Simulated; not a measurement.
PBE against PBE0 for [TaBr4]+. Each level is taken at its own relaxed geometries (where no basis is named, def2-TZVP with def2 ECPs; DFT functionals carry a dispersion term only where D3 is named).

The structure compared is the lowest at PBE0 among those that both levels reach and that pass the checks made (modes over 15 cm⁻¹, clear bonding, no singlet with degenerate open orbitals and, where defined, T1 under 0.022 for singlets or 0.03 for open shells and <S²> within 0.1 of the pure value). Its geometry at PBE0:

```xyz
5

Ta    -0.0001    -0.0002    -0.0001
Br     1.8615    -0.5627    -1.3350
Br     0.6950     0.2886     2.2353
Br    -0.9575     2.0053    -0.7909
Br    -1.5989    -1.7311    -0.1092
```
Charge +1, spin multiplicity 1.

```
quantity                                                     PBE  r2SCAN  B3LYP (VWN5)   PBE0
----------------------------------------------------  ----------  ------  ------------  -----
mean Br–Ta bond of the singlet (Å)                    (withheld)   2.367         2.379  2.359
highest mode of the singlet (cm⁻¹)                    (withheld)     320           313    324
harmonic zero-point energy of the singlet (kcal/mol)  (withheld)    2.33          2.30   2.36
```

Estimate the withheld PBE values from the levels shown.


- mean Br–Ta bond of the singlet (Å), PBE: 2.377
- highest mode of the singlet (cm⁻¹), PBE: 311
- harmonic zero-point energy of the singlet (kcal/mol), PBE: 2.27

PBE − PBE0: mean Br–Ta bond of the singlet (Å) +0.018; highest mode of the singlet (cm⁻¹) -13; harmonic zero-point energy of the singlet (kcal/mol) -0.09.

Singlets are unrestricted at PBE, r2SCAN, B3LYP (VWN5), PBE0. Only some starts were tried; other isomers or loose complexes may lie lower. Multiplicity 3 is left out (borderline bonding at PBE0). Modes are matched by rank, not by symmetry. 

PBE0 is itself an approximate functional, so these are differences between two approximations. Differences are taken before rounding.
Like structures have the same bonds, angles within 12° and torsions within 30°; open shells and d-metal species must also agree within 0.045 Å and 12 % in the top mode, and such a diatomic may not be both longer by over 0.015 Å and stiffer by over 3 % at one level, to screen out the grossest mismatches of electronic state.
Spin–orbit coupling is left out, which matters for heavy atoms.
Bonds are judged by distance (1.2 times the sum of covalent radii, 1.32 for bridging hydrogen, 1.5 where pieces are held stiffly; atoms across a flat four-ring of two O, N, S or halogen bridges, and doubly bridged s-block atoms, are not joined).
